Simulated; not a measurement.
The numbers below are computed, except where a source is named.
All-electron atom: Os LXXIII in [He] 2s2.

Code: a radial shooting solver on a logarithmic mesh with Libxc functionals. Model: scalar-relativistic Kohn-Sham, RPBE, spin-polarised, spherical densities, finite nucleus; Fermi nuclear charge, rms radius 5.4126 fm.

Energy parts (eV):
total: -211645.81
kinetic: 251518.52
electron-nucleus: -466766.73
Hartree: 5557.82
exchange-correlation: -1955.42

Orbitals (lengths in bohr, moments of r in powers of bohr):
orbital  occ.  eigenvalue (eV)      <r>
1s          2        -82804.18  0.01767
2s          2        -20493.50  0.07185
2p          0        -19015.13  0.06373
3s          0        -8778.805   0.1674
3d          0        -8069.419   0.1406

The highest occupied level is 2s at -20493 eV. The density falls to 0.001 e/bohr^3 at r = 0.28 bohr. For comparison, the ionisation energy in NIST's Atomic Spectra Database is 20570 eV (theoretical). In exact Kohn-Sham theory the highest level is minus the ionisation energy, but local and semilocal functionals leave it too shallow, through self-interaction and a potential that decays too fast; potentials with the right tail come closer. Summed over all electrons, <r^2> = 0.01304 bohr^2, which gives a Langevin (diamagnetic) susceptibility term of -0.0103 x 10^-6 cm^3/mol. The electron density at the nucleus is 1.758e+06 e/bohr^3 (large components only).

Run time: the calculation behind this took 0.1 s of wall time on one thread (processor not recorded).
